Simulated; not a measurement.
Values are calculated unless marked as measured or tabulated.
Am14+, configuration [Hg] 6p1.

Level of theory: scalar-relativistic Kohn-Sham, r2SCAN, spin-polarised, spherical densities, finite nucleus; open shells are filled with parallel spins first (spin-orbit coupling, left out, can overturn this in heavy ions); meta-GGA in the generalised Kohn-Sham scheme; Fermi nuclear charge, rms radius 5.9048 fm (a radial shooting solver on a logarithmic mesh with Libxc functionals).

Energy parts (eV):
total: -824982.83
kinetic: 982709.26
electron-nucleus: -2078987.93
Hartree: 284650.38
exchange-correlation: -13354.54

Orbitals (lengths in bohr, moments of r in powers of bohr; r(90%) holds 90 % of the orbital's charge):
orbital  occ.  eigenvalue (eV)  r(90%)       <r^4>
1s up       1        -125793.6  0.0242   1.651e-07
1s down     1        -125793.5  0.0242   1.651e-07
2s up       1        -24058.81  0.0854  0.00002223
2s down     1        -24058.78  0.0854  0.00002223
2p up       3        -19811.87  0.0840  0.00002092
2p down     3        -19811.80  0.0840  0.00002092
3s up       1        -6344.312   0.207   0.0007806
3s down     1        -6344.266   0.207   0.0007806
3p up       3        -5170.368   0.218   0.0009546
3p down     3        -5170.310   0.218   0.0009546
3d up       5        -4196.771   0.206   0.0007418
3d down     5        -4196.708   0.206   0.0007418
4s up       1        -1842.535   0.434     0.01544
4s down     1        -1842.420   0.434     0.01544
4p up       3        -1457.785   0.473     0.02170
4p down     3        -1457.672   0.473     0.02169
4d up       5        -1085.390   0.502     0.02696
4d down     5        -1085.262   0.501     0.02695
4f up       7        -698.2935   0.512     0.02914
4f down     7        -698.1593   0.512     0.02912
5s up       1        -604.7146   0.874      0.2573
5s down     1        -604.4160   0.874      0.2575
5p up       3        -481.4961   0.980      0.4057
5p down     3        -481.2732   0.980      0.4048
5d up       5        -352.8649    1.13      0.6970
5d down     5        -352.5334    1.12      0.6887
6s up       1        -263.4375    1.65       3.351
6s down     1        -261.1081    1.65       3.280
6p up       1        -221.1346    1.85       5.262
6p down     0        -218.2008    1.85       5.207

The highest occupied level is 6p up at -221.13 eV. The electron density at the nucleus is 8.751e+06 e/bohr^3 (large components only).

Time and hardware: the run behind this needed 0.3 s of wall time on one thread (processor not recorded).
